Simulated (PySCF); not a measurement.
**A parent and its derivatives**

Computed, not measured: PySCF, TDDFT CAM-B3LYP/def2-SVPD, vertical, gas phase, core orbitals frozen in the response. Geometries: GFN2-xTB; one conformer of each isolated species. Triplets are in the Tamm–Dancoff approximation. 'Strongest' means the level of largest summed f among the lowest 8 singlets; it needn't be the same kind of state in each.

Parent: `C#Cc1coc(C)p1`, with lowest singlet excitation energy 5.18 eV, HOMO–LUMO gap 8.02 eV, oscillator strength of the strongest level 0.20, lowest triplet energy 3.12 eV, mean static polarisability 96.9 au. Its spectrum: 239 nm (f 0.094); 231 nm (f 0.008); 218 nm (f 0.000); 217 nm (f 0.196); 209 nm (f 0.000).

Shifts from the parent:

```json
{"change": "H replaced by CN", "SMILES": "C#Cc1pc(C)oc1C#N", "Δ S1 (eV)": "-0.46", "Δ gap (eV)": "-0.67", "Δ f (strongest)": "+0.11", "Δ T1 (eV)": "-0.18", "Δ α (au)": "+18.9"}
{"change": "H replaced by Cl", "SMILES": "C#Cc1pc(C)oc1Cl", "Δ S1 (eV)": "-0.19", "Δ gap (eV)": "-0.26", "Δ f (strongest)": "+0.06", "Δ T1 (eV)": "-0.10", "Δ α (au)": "+14.8"}
{"change": "ethynyl replaced by CF3", "SMILES": "Cc1occ(C(F)(F)F)p1", "Δ S1 (eV)": "+0.11", "Δ gap (eV)": "+0.11", "Δ f (strongest)": "-0.03", "Δ T1 (eV)": "+0.03", "Δ α (au)": "-11.4"}
{"change": "ethynyl replaced by vinyl", "SMILES": "C=Cc1coc(C)p1", "Δ S1 (eV)": "-0.18", "Δ gap (eV)": "-0.18", "Δ f (strongest)": "+0.36", "Δ T1 (eV)": "+0.01", "Δ α (au)": "+2.4"}
```

Predict the same shifts for this change: H replaced by CHO (`C#Cc1pc(C)oc1C=O`).

Δ lowest singlet excitation energy -1.65 eV, Δ HOMO–LUMO gap -1.04 eV, Δ oscillator strength of the strongest level +0.03, Δ lowest triplet energy -0.37 eV, Δ mean static polarisability +19.5 au. Spectrum: 3.54 eV (f 0.000); 4.42 eV (f 0.204); 4.64 eV (f 0.090); 4.77 eV (f 0.000); 5.31 eV (f 0.222). S1 falls most with H replaced by CHO (-1.65 eV), and it rises most with ethynyl replaced by CF3 (+0.11 eV). S1 is simply the lowest singlet of each species and needn't be the same kind of state throughout. Over these 5 changes the shifts of S1 and of the HOMO–LUMO gap correlate with r = 0.93.

Cost: 6 timed runs behind this (TDDFT CAM-B3LYP/def2-SVPD; inputs of 13 to 15 atoms) took 42 s to 3.1 min of wall time each (median 1.8 min), on one thread of Arm Neoverse V1 (where recorded). Some hosts were shared with other jobs.
